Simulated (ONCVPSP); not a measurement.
Hardness and transferability of assorted potentials

Generated with ld1.x 7.5 (TM, RRKJ, ultrasoft, PAW), atompaw 4.2 or ONCVPSP 4.0.1. The cutoff is in Ry: for ld1.x and atompaw files where the sum of valence levels is converged to 10 mRy in a Bessel basis, for ONCV files where the hardest occupied wave has 1 mHa per electron of residual kinetic energy. The error is the largest all-electron minus pseudo excitation energy over each file’s own four to seven test configurations (ionisations up to +4, promotions, holes and added fractions of an electron), all of which were solved. The labels leave out finer settings (local radius, basis sizes, second energies), which also bear on the numbers. Spin-polarised tests are not counted. The rows are a selection from randomly drawn settings: files with unsolved tests, undetermined cutoffs or missed reference levels are left out.

A true bound ghost makes a file unfit for plane-wave use even where its test errors are small: the radial tests pick states by their node count and pass the ghost by.

```csv
element,potential,cutoff (Ry),largest error (meV),bound ghosts
Ni,"ONCV, PBE, scalar-relativistic, rc 1.85/1.85/1.15/1.65 (spdf), local smoothed, core correction no, reference 3d8 4s2, qcut 3.5/4.1/15.5/7.1, projectors 3/1/1/2",166,+175,s
Ga,"ONCV, PBEsol, scalar-relativistic, rc 1.70/2.60/2.75 (spd), local s, core correction yes, reference 4s2 4p1, qcut 3.9/3.2/2.9, projectors 0/3/2",15,-206,none
Ru,"ONCV, PBEsol, scalar-relativistic, rc 1.70/1.65/1.95 (spd), local smoothed, core correction yes, reference 4s2 4p6 4d7 5s1, qcut 8.2/10/8.6, projectors 3/1/2",49,+63,none
Ba,"ONCV, PBE, fully relativistic, rc 2.35/2.60/2.40 (spd), local smoothed, core correction yes, reference 5s2 5p6 6s1, qcut 4.2/6.6/4.4, projectors 2/3/2",22,-7.6,none
Ir,"ONCV, PBE, scalar-relativistic, rc 1.55/1.70/2.35 (spd), local smoothed, core correction no, reference 5s2 5p6 5d7 6s2, qcut 6.7/8/6.8, projectors 2/2/2",38,-14,none
Rn,"ONCV, LDA (Perdew-Wang 92), scalar-relativistic, rc 1.60/2.15 (sp), local smoothed, core correction yes, reference 6s2 6p6, qcut 3.3/4.4, projectors 2/2",87,-113,none
```

Fill in the row for Te: ONCV, PBE, scalar-relativistic, rc 1.10/1.54/1.30/1.20 (spdf), local smoothed, core correction yes, reference 4s2 4p6 4d10 5s2 5p4, qcut 8.6/9.5/14.5/9.2, projectors 2/2/2/2.

cutoff 113 Ry, largest error -26 meV, bound ghosts: none.

Fill in the row for Nb: ONCV, PBE, scalar-relativistic, rc 1.75/2.05/1.60 (spd), local d, core correction yes, reference 4s2 4p6 4d4.5 5s0.5, qcut 9.1/8.2/7.2, projectors 3/2/0.

cutoff 46 Ry, largest error +1.1 meV, bound ghosts: none.

Fill in the row for Sr: ONCV, PBE, scalar-relativistic, rc 2.45/2.60/2.10 (spd), local smoothed, core correction yes, reference 4s2 4p6 5s1.5, qcut 5.1/6.7/5.2, projectors 2/2/2.

cutoff 16 Ry, largest error -3.7 meV, bound ghosts: none.

Cost: 9 timed runs behind this needed 2.9 to 9.6 s of wall time each (median 4.7 s), on one thread (processor not recorded).
